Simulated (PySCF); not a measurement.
## A computed series [M(H2O)]2+

Computed with PySCF 2.14.0, PBE0, def2-SVP on the ligands, density fitting, scalar-relativistic core potentials, no spin-orbit coupling, vacuum. Each member is relaxed from one template within its symmetry. Distances are means of the shortest metal–ligand contacts, charges and spins Mulliken's; removal energies are rigid, with the ligand's formal charge and no counterpoise, so too large; for an anion taken off a cation in vacuum most of it is the attraction of opposite charges, and multiply charged cations can part far more cheaply with an electron moved from ligand to metal. lcecp potentials hold a fixed number of 4f electrons in the core, out of states, spins and gaps.

| metal | basis on the metal | point group | M–H2O (Å) | charge on M (e) | removal of one H2O (eV) | strongest infrared band, degenerate modes summed (cm⁻¹) | unstable modes (below −25 cm⁻¹) |
| --- | --- | --- | --- | --- | --- | --- | --- |
| Ce | lcecp-0-SVP with ECP48 | C2v | 2.514 | 1.79 | 2.26 | 570 | 0 |
| Sm | lcecp-0-SVP with ECP52 | C2v | 2.441 | 1.78 | 2.40 | 574 | 0 |
| Gd | lcecp-0-SVP with ECP54 | C2v | 2.412 | 1.78 | 2.46 | 578 | 0 |
| Yb | def2-SVP with ECP28 | C2v | 2.271 | 1.77 | 2.76 | 576 | 0 |
| Pb | def2-SVP with ECP60 | C2v | 2.324 | 1.72 | 2.90 | 3655 | 0 |
| No | Stuttgart RSC 1997 with ECP60 | C2v | 2.308 | 1.77 | 2.76 | 570 | 0 |

Task: A further member has point group C2v, M–H2O (Å) 2.353, charge on M (e) 1.76, removal of one H2O (eV) 2.59, strongest infrared band, degenerate modes summed (cm⁻¹) 576, unstable modes (below −25 cm⁻¹) 0. Which metal is it?

Result: Tm, lcecp-0-SVP with ECP59. The answer isn't unique; the calculation gave this one.

From Ce to Tm the M–H2O distance shrinks by 0.16 Å, the lanthanide contraction, and the energy to remove one H2O rises by 0.33 eV.

One start shape was tried for each, so a minimum needn't be the lowest isomer. Oxidation states forced by the potential, rare, strongly oxidising or of another configuration in reality: [Ce(H2O)]2+, [Gd(H2O)]2+.

Run times: 27 of the runs behind this (PySCF; inputs of 4 atoms) needed 0.1 s to 2.6 min of wall time each (median 6.7 s), on 2 threads of various AMD EPYC, Arm Neoverse and Intel Xeon processors. The hosts were shared with other jobs, which can slow a run.
